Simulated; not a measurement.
Reactions of CH$_{6}$Ge (`[CH3][GeH3]`).

Program: an electronic-structure code. Geometries: PBE0-D4/def2-TZVP. ΔE: electronic, gas phase. CCSD(T)/CBS is the MP2 limit (def2-TZVPP, def2-QZVPP) plus CCSD(T) − MP2 in def2-TZVPP, frozen cores. This one scheme is used for every species, atoms too. Open shells (•) are unrestricted, without spin–orbit coupling. Spin–orbit coupling would lower the free atoms: a little for C; clearly for Ge. Bonds to Br, Ga, Ge, Se are less sure, by a few kJ/mol each and by 10 to 20 or more in all where they break to atoms, as the def2 sets lack core-valence functions. Scalar relativity is left out up to krypton. Each species was taken in one conformer, which may not be the lowest.

```tsv
reaction	CCSD(T)/CBS(def2) (kJ/mol)
`[CH3][GeH3]` → C• + Ge• + 6 H•	?
`[CH3][GeH3]` + `COCC=O` → `[CH3][GeH2][CH]=O` + `COC`	12
`[CH3][GeH3]` + `F[C@@H]([SiH3])[C@@H](F)Cl` → `F[CH]([SiH3])[GeH3]` + `CC(F)Cl`	2
`[CH3][GeH3]` + HBr → `[GeH3][Br]` + CH₄	-96
`[CH3][GeH3]` + `BNCC` → `BN(C)CC` + GeH₄	58
`[CH3][GeH3]` → `[CH3]`• + `[GeH3]`•	357
`[CH3][GeH3]` + `[CH3][GaH][Se]C` → `[CH3][GeH2][Se]C` + `[CH3][GaH2]`	60
`[CH3][GeH3]` → `[CH3][GeH2]`• + H•	?
`[CH3][GeH3]` + `[SH][GeH3]` → `[GeH3][S][GeH3]` + CH₄	-70
`[CH3][GeH3]` + `NC=O` → `O=C[NH][GeH3]` + CH₄	?
```

Problem. Fill in the missing values. (An estimate is asked.)

Solution. The program gave: `[CH3][GeH3]` → C• + Ge• + 6 H•: +2512.7 kJ/mol; `[CH3][GeH3]` → `[CH3][GeH2]`• + H•: +383.9 kJ/mol; `[CH3][GeH3]` + `NC=O` → `O=C[NH][GeH3]` + CH₄: -35.2 kJ/mol.

Largest T1 diagnostic: 0.016, for `NC=O`.

Wall-clock times of runs on species here (2 to 15 atoms): PBE0-D4/def2-TZVPP single point (23 runs), 0.25 to 10 s each; PBE0-D4/def2-TZVP vibrational analysis (20 runs), 1.7 s to 17 min each. They ran on 2 to 4 threads of various AMD EPYC, Arm Neoverse and Intel Xeon processors (where recorded). Some hosts were shared with other jobs. The program was a development build.
